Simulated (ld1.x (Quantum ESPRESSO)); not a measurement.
**Varying the RRKJ potential for Pu**

Base potential:

ld1.x (Quantum ESPRESSO) 7.5 input, shortened:

```
&input
   title='Pu', zed=94., rel=1, dft='PBE', iswitch=3,
   config='[Rn] 5f6 6d0 7s1 7p0'
 /
 &inputp
   pseudotype=2, tm=.false., rho0=0.005, lloc=-2, rcloc=1.55,
   nlcc=.true.
 /
4
6S  1  0   2.00   0.00  1.30  1.30  0.0
6P  2  1   6.00   0.00  2.35  2.35  0.0
6D  3  2   0.00   0.00  3.95  3.95  0.0
5F  4  3   6.00   0.00  1.75  1.75  0.0
 &test
   configts(1)='5f6 6s2 6p6 6d0 7s1 7p0'
 /
```

Occupied shells without a wave of their own: 7s. They enter only through the test configuration that unscreens the potential, and ld1.x also counts them in the model core charge.

Cutoffs, loose and tight: the cutoffs (Ry, on a coarse ladder) from which the occupation-weighted sum of valence levels, in a spherical-Bessel basis at the reference potential, stays within 10 and 1 mRy of its value at 400 Ry. They do not see the model core or the augmentation charge, which bear on the density cutoff. Test errors are all-electron minus pseudo excitation energies from the reference, over the configurations 5f6 6s2 6p6 6d0 7s2 7p0; 5f6 6s2 6p6 6d0 7s0 7p0; 5f5 6s2 6p6 6d0 7s0 7p0; 5f6 6s2 6p6 6d0.5 7s1.5 7p0; 5f6 6s1 6p6 6d0 7s2 7p0; 5f5 6s2 6p6 6d1 7s1 7p0; 5f7 6s2 6p6 6d0 7s0 7p0. A dash means not determined; rows that change the core or the reference have their own tests.

With those shells counted twice in exchange and correlation these files are broken, and their errors move erratically; no question is asked of them.

```tsv
change	outcome	cutoff, loose	cutoff, tight	bound ghosts	largest test error (meV)
base	generated	70 Ry	100 Ry	none	-348
type TM; local potential the p channel; rho0 0	generated, misses its reference levels by 0.89 eV	100 Ry	160 Ry	none	-2024
reference 5f6 6s2 6p6 6d0 7s1.5 7p0.5	generated	70 Ry	100 Ry	none	-741
wave 6p (bound): rc 2.35 bohr becomes 6p (bound): rc 1.96 bohr	failed: compute_phi: phi has nodes before r_c	–	–	–	–
wave 6s (bound): rc 1.30 bohr becomes 6s (bound): rc 0.92 bohr	failed: compute_chi: n is too large	–	–	–	–
wave 6d (bound): rc 3.95 bohr becomes 6d (bound): rc 4.04 bohr	generated	70 Ry	100 Ry	none	-348
local potential the p channel	generated, misses its reference levels by 0.85 eV	70 Ry	100 Ry	none	-1975
```

Run times: 7 timed runs behind this (2 unconverged or failed) lasted 0.22 to 5.4 s of wall time each (median 3.4 s), on one thread (processor not recorded).
